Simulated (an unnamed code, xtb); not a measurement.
## C5H9NO: which of two isomers lies lower

Structure I is `C=C(C)CC(N)=O`, a singlet and structure II is `C=CC(=O)NCC`, a singlet. Both are isolated molecules in the gas phase, relaxed with B3LYP-D3(BJ)/def2-SVP; each stands in its lowest conformer found.

Question: Which of the two would you expect CCSD(T)/def2-SVP + ΔMP2/def2-TZVPP electronic energies to favour?

Answer: Structure I; the calculation gives E(II) − E(I) = +28.7 kJ/mol.

How the difference moves with the method:

```
                             level               geometry  E(II) − E(I) (kJ/mol)  departure from the last row (kJ/mol)  job, with rough time for the two
                          GFN2-xTB               GFN2-xTB                   +11.5                                 −17.2                      optimisation
                         HF/STO-3G               GFN2-xTB                    −1.2                                 −29.9              single point, 0.36 s
                r2SCAN-D4/def2-SVP               GFN2-xTB                   +18.5                                 −10.2               single point, 3.6 s
             B3LYP-D3(BJ)/def2-SVP  B3LYP-D3(BJ)/def2-SVP                   +21.0                                  −7.8                optimisation, 98 s
                       HF/def2-SVP  B3LYP-D3(BJ)/def2-SVP                   +15.8                                 −12.9           part of the CCSD(T) run
                      MP2/def2-SVP  B3LYP-D3(BJ)/def2-SVP                   +27.7                                  −1.0           part of the CCSD(T) run
                  CCSD(T)/def2-SVP  B3LYP-D3(BJ)/def2-SVP                   +21.7                                  −7.0                      single point
CCSD(T)/def2-SVP + ΔMP2/def2-TZVPP  B3LYP-D3(BJ)/def2-SVP                   +28.7                                                      single point, 77 s
```

As drawn, II has 1 C–N, 1 C–H in place of 1 C–C, 1 N–H.

HF/STO-3G finds them nearly level. The largest departure from CCSD(T)/def2-SVP + ΔMP2/def2-TZVPP is that of HF/STO-3G, 29.9 kJ/mol. The last row adds to CCSD(T) the change of the MP2 difference between the two basis sets, here +7.0 kJ/mol.

With thermal terms from frequencies at re-optimised GFN2-xTB minima (ideal gas, soft modes damped towards free rotors, one conformer each, 298.15 K, 1 atm): the zero-point term adds +0.6 kJ/mol; ΔH is +29.2 and ΔG +28.8 kJ/mol.

The correlated steps freeze 7 core orbitals. Codes used: unnamed code, xtb 6.7.1; the last row on 4 threads of Arm Neoverse V1 on a shared host.
